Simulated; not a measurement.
All-electron atom: Fl in [Rn] 5f14 6d10 7s2 7p2 (a chosen configuration; the ground configuration is not known).

Method: scalar-relativistic Kohn-Sham, r2SCAN, spin-unpolarised, spherical densities, finite nucleus; meta-GGA in the generalised Kohn-Sham scheme; Fermi nuclear charge, rms radius 6.1 fm (estimated from 0.836 A^(1/3) + 0.57 fm); computed with a radial shooting solver on a logarithmic mesh with Libxc functionals.

Energy parts (hartree):
total: -49237.2785
kinetic: 66244.4607
electron-nucleus: -132181.0428
Hartree: 17404.8659
exchange-correlation: -705.5624

Orbitals (lengths in bohr, moments of r in powers of bohr; r(max) is where P^2 peaks):
orbital  occ.  eigenvalue (hartree)    r(max)      <r^2>
1s          2             -7424.348  0.005005  0.0001318
2s          2             -1526.973   0.03306   0.001910
2p          6             -1131.608   0.03107   0.002035
3s          2             -411.9076   0.09611    0.01248
3p          6             -306.5185    0.1053    0.01525
3d         10             -244.8045   0.08761    0.01311
4s          2             -119.1601    0.2134    0.05571
4p          6             -85.04245    0.2403    0.07141
4d         10             -61.48709    0.2434    0.07724
4f         14             -39.98415    0.2051    0.06958
5s          2             -31.55990    0.4253     0.2149
5p          6             -20.24113    0.4891     0.2902
5d         10             -11.58495    0.5368     0.3701
5f         14              -3.67621    0.5875     0.5240
6s          2              -6.05037    0.8368     0.8747
6p          6              -2.91771     1.017      1.375
6d         10              -0.65437     1.292      2.739
7s          2              -0.58929     1.886      5.311
7p          2              -0.11724     2.824      14.95

The highest occupied level is 7p at -3.190 eV. The density falls to 0.001 e/bohr^3 at r = 4.85 bohr. Summed over all electrons, <r^2> = 93.67 bohr^2, which gives a Langevin (diamagnetic) susceptibility term of -74.2 x 10^-6 cm^3/mol. The electron density at the nucleus is 4.886e+07 e/bohr^3 (large components only).

Run time: the calculation behind this took 0.15 s of wall time on one thread (processor not recorded).
